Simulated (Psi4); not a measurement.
Psi4 was given this input:
```
memory 2 GB

molecule mol {
0 1
P    -0.000000   -0.000000   -0.960484
P     0.000000    0.000000    0.960484
}

set {
  basis 6-31g*
  reference rks
}

energy('m06-2x')
print_variables()
```

### Question
What does this run give for the dipole moment, total energy?

### Answer

```yaml
dipole_moment: 0.00 D
total_energy: -682.6072 Eh
```
